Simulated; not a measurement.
Reactions of CH$_{5}$F$_{2}$NOSi (`CO[Si](N)(F)F`).

Isolated molecules relaxed with PBE0-D4/def2-TZVP; ΔE leaves out vibrations. CCSD(T)/CBS is the MP2 limit (def2-TZVPP, def2-QZVPP) plus CCSD(T) − MP2 in def2-TZVPP, frozen cores. This one scheme is used for every species. def2 core potentials past Kr. For Ge, Re outer-core shells are correlated without core-valence functions, which leaves a few kJ/mol of doubt a bond. Scalar relativity is left out up to krypton. One conformer a species, not always the lowest.

Order these by ΔE at CCSD(T)/CBS, lowest first. (Estimate.)
A. `CO[Si](N)(F)F` + `[NH2][GeH3]` → `[NH2][GeH2][Si](N)(F)F` + CH₃OH
B. `CO[Si](N)(F)F` + `[CH3][Re](=[O])(=[O])=[O]` → `CO[Si](C)(N)F` + `[O]=[Re](=[O])(=[O])[F]`
C. `CO[Si](N)(F)F` + `O[SiH2]S[SiH2]Cl` → `CO[Si](N)(F)Cl` + `O[SiH2]S[SiH2]F`
D. `CO[Si](N)(F)F` + `C[SiH2]C(O)F` → `CO[Si](O)(F)F` + `C[SiH2]C(N)F`
E. `CO[Si](N)(F)F` + `NBCN` → `CNBCN` + `N[Si](O)(F)F`
F. `CO[Si](N)(F)F` + `CN[SiH2]F` → `CN[Si](F)(F)OC` + `N[SiH2]F`

D (-59.6 kJ/mol), E (-25.6 kJ/mol), F (+0.9 kJ/mol), C (+15.6 kJ/mol), B (+99.1 kJ/mol), A (+119.1 kJ/mol).

Largest T1 diagnostic: 0.024, for `[O]=[Re](=[O])(=[O])[F]`.

Wall-clock times of runs on species here: PBE0-D4/def2-TZVP vibrational analysis (12 runs), 29 s to 3.2 min each. They ran on 2 to 4 threads of various AMD EPYC, Arm Neoverse and Intel Xeon processors (where recorded). Some shared hosts; development build.
